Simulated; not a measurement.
Isolated molecules relaxed with PBE0-D4/def2-TZVP; ΔE leaves out vibrations. CCSD(T)/CBS adds triple-zeta CCSD(T) − MP2 to the extrapolated MP2 energy (def2 sets, frozen cores). Functionals use def2-TZVPP. For Ga outer-core shells are correlated without core-valence functions, which leaves a few kJ/mol of doubt a bond. Scalar relativity is left out up to krypton. One conformer a species, not always the lowest.

`CCB(F)Cl` + `[NH2][GaH][CH2]Cl` → `FB(Cl)CCl` + `C[CH2][GaH][NH2]`  (redistribution)

`CCB(F)Cl`:

```xyz
10

C    -1.208    0.162   -0.319
C     0.309    0.113   -0.453
B     1.083   -0.303    0.832
F     0.463   -0.596    1.959
Cl    2.841   -0.409    0.857
H    -1.614   -0.811   -0.037
H    -1.516    0.875    0.449
H    -1.679    0.460   -1.257
H     0.612   -0.574   -1.254
H     0.708    1.083   -0.776
```

`[NH2][GaH][CH2]Cl`:

Cartesian coordinates in Å:
```
N 1.785 -0.059 -0.346
Ga 0.033 -0.373 -0.690
C -1.242 0.035 0.767
Cl -2.018 1.581 0.264
H 2.512 -0.137 -1.036
H 2.130 0.324 0.517
H -0.382 -0.893 -2.098
H -0.774 0.215 1.733
H -2.042 -0.693 0.890
```

`FB(Cl)CCl`:

Z-matrix (Å, degrees):
```
C
Cl 1 1.795
B 1 1.569 2 103.6
H 1 1.089 2 107.3 3 120.0
H 1 1.087 2 107.4 3 -121.4
Cl 3 1.747 1 121.8 2 -92.1
F 3 1.315 1 120.1 2 86.7
```

`C[CH2][GaH][NH2]`:

```xyz
12

C    -1.283   -0.611    0.668
C    -0.632    0.767    0.657
Ga    1.018    0.885   -0.415
N     1.573   -0.639   -1.240
H    -0.610   -1.371    1.074
H    -1.561   -0.934   -0.339
H    -2.193   -0.629    1.275
H    -1.330    1.522    0.278
H    -0.390    1.088    1.676
H     1.917    2.148   -0.642
H     2.398   -0.704   -1.812
H     1.092   -1.521   -1.180
```

```csv
level,ΔE (kJ/mol)
PBE0,15.1
r2SCAN0,15.8
CAM-B3LYP,15.6
CCSD(T)/def2-SVP,13.1
CCSD(T)/def2-TZVPP,12.6
HF/def2-QZVPP,20.0
MP2/CBS(def2),12.4
CCSD/CBS(def2),14.1
```

Task: What does CCSD(T)/CBS give? (An estimate is asked.)

Result: The calculation gave: +13.1 kJ/mol. The listed levels differ from it by 2.0, 2.7, 2.5, 0.0, -0.5, 6.9, -0.7, 1.0 kJ/mol.

Task: What do rigid-rotor, harmonic-oscillator terms from PBE0-D4/def2-TZVP frequencies (298.15 K, 1 bar) make of the CCSD(T)/CBS value? (Best estimate.)

Result: the program gave: ΔZPE = +0.8 kJ/mol, ΔH = +13.4 kJ/mol, ΔS = -7 J/(mol·K), ΔG = +15.5 kJ/mol. Modes under 50 cm⁻¹ make the entropy rough.

Largest T1 diagnostic among the species: 0.013.

In def2-TZVPP, CCSD(T) changes the Hartree–Fock value by −7.0 kJ/mol (the triples alone add −1.0 kJ/mol) and MP2 changes it by −7.6 kJ/mol. Leaving LDA and LC-ωPBE aside and taking each functional with its dispersion term where it has one, the values, not all of them listed here, spread over 5.6 kJ/mol, from revPBE-D4 to r2SCAN0-D4.

CCSD(T)/CBS has its own doubt, a few kJ/mol and more with outer-core shells, so smaller differences from it don't rank the levels.

Wall-clock times of runs on species here (7 to 12 atoms): revPBE-D4/def2-TZVPP single point (4 runs), 0.65 to 3.7 s each; PBE-D4/def2-TZVPP single point (4 runs), 0.8 to 3.5 s each; CCSD(T)/def2-SVP single point (4 runs), 1.6 to 8 s each; r2SCAN0-D4/def2-TZVPP single point (4 runs), 1.4 to 7 s each; PBE0-D4/def2-TZVP relaxation (4 runs), 12 to 40 s each; PBE0-D4/def2-TZVP vibrational analysis (4 runs), 41 s to 2.8 min each. They ran on 2 to 4 threads of various AMD EPYC and Arm Neoverse processors. The hosts were shared, and the program was a development build.
